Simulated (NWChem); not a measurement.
```tsv
	SMILES	formula	geometry optimised at
A	[SH][TiH3]	TiH4S	PBE0/def2-SVP
B	[SH][GeH3]	GeH4S	PBE0/def2-SVP
C	C[O][Sn][OH]	CH4O2Sn, singlet	PBE0/def2-SVP
D	CO[Si]O	CH4O2Si, singlet	PBE0/def2-SVP
```

### Question
Rank by static isotropic polarisability, lowest first, as NWChem gives it at PBE/def2-SVPD; def2 core potentials past Kr. Flexible species stand in one conformer each, which need not be the lowest.

### Answer
D (54.5 bohr³), B (57.1 bohr³), C (65.9 bohr³), A (68.0 bohr³)
